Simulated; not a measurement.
Values are calculated unless marked as measured or tabulated.
Species: Pt3+. Configuration: [Kr] 4d10 4f14 5s1 5p6 5d7 6p1 (not the ground configuration).

Level of theory: Dirac Kohn-Sham, PW91, spin-unpolarised, spherical densities, finite nucleus; open shells are shared between the two j in proportion to 2j + 1; Fermi nuclear charge, rms radius 5.427 fm (a radial shooting solver on a logarithmic mesh with Libxc functionals).

Energy parts (hartree):
part                       energy
total                 -18438.1102
kinetic                21081.0985
electron-nucleus      -46225.4429
Hartree                 7063.4710
exchange-correlation    -357.2368

Orbitals (lengths in bohr, moments of r in powers of bohr; r(max) is where P^2 peaks; r(90%) holds 90 % of the orbital's charge):
\begin{tabular}{lrrrrr}
orbital & occ. & eigenvalue (hartree) & r(max) & <1/r> & r(90%) \\ \hline
1s1/2 & 2 & -2878.412 & 0.01062 & 93.90 & 0.0313 \\
2s1/2 & 2 & -506.7041 & 0.06144 & 23.03 & 0.112 \\
2p1/2 & 2 & -485.8858 & 0.04532 & 23.00 & 0.0984 \\
2p3/2 & 4 & -422.3321 & 0.05258 & 18.86 & 0.110 \\
3s1/2 & 2 & -120.2979 & 0.1729 & 8.457 & 0.275 \\
3p1/2 & 2 & -110.9152 & 0.1614 & 8.373 & 0.266 \\
3p3/2 & 4 & -96.94482 & 0.1762 & 7.296 & 0.288 \\
3d3/2 & 4 & -81.25799 & 0.1374 & 7.193 & 0.261 \\
3d5/2 & 6 & -78.24645 & 0.1415 & 6.946 & 0.267 \\
4s1/2 & 2 & -27.16619 & 0.3904 & 3.573 & 0.596 \\
4p1/2 & 2 & -23.17839 & 0.3888 & 3.465 & 0.607 \\
4p3/2 & 4 & -19.84982 & 0.4194 & 3.091 & 0.655 \\
4d3/2 & 4 & -13.30250 & 0.4130 & 2.886 & 0.689 \\
4d5/2 & 6 & -12.68308 & 0.4224 & 2.799 & 0.706 \\
5s1/2 & 1 & -5.33136 & 0.8661 & 1.452 & 1.34 \\
4f5/2 & 6 & -4.31453 & 0.3825 & 2.415 & 0.821 \\
4f7/2 & 8 & -4.18683 & 0.3871 & 2.381 & 0.833 \\
5p1/2 & 2 & -4.03596 & 0.9151 & 1.331 & 1.46 \\
5p3/2 & 4 & -3.45694 & 0.9922 & 1.200 & 1.59 \\
5d3/2 & 2.8 & -1.67480 & 1.179 & 0.9287 & 2.10 \\
5d5/2 & 4.2 & -1.60739 & 1.211 & 0.9001 & 2.16 \\
6s1/2 & 0 & -1.29675 & 2.047 & 0.5719 & 3.21 \\
6p1/2 & 0.333333 & -0.99119 & 2.331 & 0.4929 & 3.73 \\
6p3/2 & 0.666667 & -0.90830 & 2.527 & 0.4536 & 4.01 \\
6d3/2 & 0 & -0.54677 & 3.548 & 0.3267 & 5.55 \\
6d5/2 & 0 & -0.53778 & 3.626 & 0.3215 & 5.63 \\
7p1/2 & 0 & -0.44924 & 5.048 & 0.2554 & 7.13 \\
5f5/2 & 0 & -0.42309 & 3.165 & 0.3300 & 5.63 \\
5f7/2 & 0 & -0.42191 & 3.186 & 0.3278 & 5.65 \\
\end{tabular}

The highest occupied level is 6p3/2 at -24.716 eV. The configuration is held as typed, so some empty levels lie below it. The electron density at the nucleus is 1.973e+06 e/bohr^3.

Run on one thread of a shared host, so times are rough (Arm Neoverse V2): 0.19 s of CPU time, 0.19 s wall, 15 iterations on 2297 mesh points.
